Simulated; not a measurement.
Correlation energies from several functionals, in hartree. Species: Hs+ [Rn] 5f14 6d5 7s2; K [Ar] 4s1. All-electron calculation, non-relativistic Kohn-Sham, LDA (Slater exchange, Perdew-Wang correlation), spin-polarised, spherical densities, point nucleus. Program: a radial shooting solver on a logarithmic mesh with Libxc functionals. Every spin shell is full or empty, so the densities are truly spherical. Functionals are evaluated on that one density, not self-consistently.

functional      Hs+         K
PW92        -11.620   -1.4887
VWN5        -11.665   -1.4955
PZ          -11.631   -1.4861
Wigner      -5.7303  -0.94794
PBE         -7.0224  -0.72985
PBEsol      -7.8105  -0.84865
LYP         -5.9413  -0.78206
P86         -7.8567  -0.83301
PW91        -7.5081  -0.79840
AM05        -11.022   -1.3532
OP (B88)    -5.8529  -0.75285
TPSS        -7.0165  -0.73259
SCAN        -7.0953  -0.72315
Tao-Mo      -6.8988  -0.67431

Timing: of two timed runs behind this, the shorter took 0.13 s of wall time and the longer 0.34 s, on one thread (processor not recorded).
